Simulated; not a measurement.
Isomers

Structures of CH2OSSi, singlet, relaxed at PBE0-D4/def2-TZVP (vibrations not checked; lower isomers may exist, and structures with a doubtful reference or unclear bonds are left out). Computed with an electronic-structure code (basis: def2-TZVPP); correlated methods freeze the cores. B3LYP uses VWN-RPA correlation.

(1) Rank them by CCSD(T) energy, lowest first, and give each one's height above the lowest. Links in brackets join atoms within 1.22 times the sum of their covalent radii (1.1 for two metals). (An estimate is asked for; the value comes from the calculation.)
A.
CH₂OSSi ([OH][C]1[SiH][S]1)
```
6
angstrom
O -0.7035 -2.1609 0.2309
C -0.5097 -0.8906 0.0035
Si 0.5043 0.6593 0.3089
S -1.4821 0.0768 -0.9137
H 1.4728 0.2613 -0.8049
H 0.0131 -2.4981 0.7852
```
B.
CH₂OSSi ([O][C][SiH][SH])
```
6
angstrom
O -0.5074 -2.1017 0.7749
Si 1.0580 0.0431 -0.6452
C 0.0667 -1.2116 0.3735
S -0.7403 1.1747 -1.1565
H 1.5411 0.6855 0.6286
H -1.0726 1.6708 0.0471
```
C.
CH₂OSSi ([O][S][C][SiH2])
```
6
angstrom
O 1.0939 -0.2632 -1.7223
S 1.1128 0.2113 -0.3357
C -0.2707 0.3841 0.3880
Si -1.5751 0.6617 1.4055
H -2.2550 1.9697 1.4688
H -2.1277 -0.3936 2.2763
```
D.
CH₂OSSi ([O][C]1[SiH2][S]1)
```
6
angstrom
O -0.6488 -2.0918 0.5221
C -0.4491 -0.9870 0.1589
Si 0.4348 0.6200 -0.0065
S -1.4180 0.1563 -0.9356
H 1.6434 0.7181 -0.8555
H 0.4378 1.5843 1.1165
```

(2) Do PBE-D4, r2SCAN-D4, PBE0-D4, B3LYP-D4, wB97M-V, HF, MP2 give the same order? (A judgement: the text doesn't fix the answer.)

T1 diagnostic: at most 0.023. The restricted Hartree–Fock reference is unstable towards an unrestricted one at one or more of these structures.

For scale, one of the runs: CCSD(T)/def2-TZVPP, 174 basis functions, launched by `dft run in.yaml --threads 2 --pin off --events-out ev --progress --plain --max-ram 4352MiB`. Hardware: 2 CPU threads of an Arm Neoverse N1, shared host. Wall time 64 s; peak host memory 1.4 GiB.

Results:

(1) The calculation gives: D (0.000 eV), B (0.070 eV), A (1.130 eV), C (2.597 eV). Heights count from the lowest.

(2) By the calculation: Lowest first: HF B < D < A < C. The others agree with CCSD(T).
